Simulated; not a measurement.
## FH2OSSi−: structure from calculated spectroscopic constants

These gas-phase data were calculated for one isomer of FH2OSSi− at PBE0-D3(BJ)/def2-SVPD (harmonic, unscaled wavenumbers; equilibrium rotational constants with average atomic masses):

```
rotational constants            : 6.44, 3.349, 2.394 GHz
all wavenumbers above 1500 cm⁻¹ : 2730, 2142
```

Candidates:

(1) `O[Si@H](F)[S-]`, a singlet
(2) `[O-][Si@H](F)S`, a singlet

Q: Assign the data to one candidate and say why.

A: Candidate (2). No mode falls between 3300 and 4000 cm⁻¹, where the O–H stretch of (1) would stand.

The same quantities for all candidates:

```tsv
	rotational constants (GHz)	wavenumbers above 1500 cm⁻¹	E above the lowest, PBE0-D3(BJ)/def2-SVPD (kcal/mol)
(1)	6.859, 3.346, 2.469	3903, 2177	0.0
(2)	6.44, 3.349, 2.394	2730, 2142	21.2
```

Harmonic stretches to hydrogen usually lie a few per cent above observed fundamentals. Each candidate is one conformer. Programs: an electronic-structure code.

Run times: 4 timed runs behind this (inputs of 6 atoms) needed 22 to 64 s of wall time each, on 2 threads of Arm Neoverse V1. The hosts were shared with other jobs. The program was a development build.
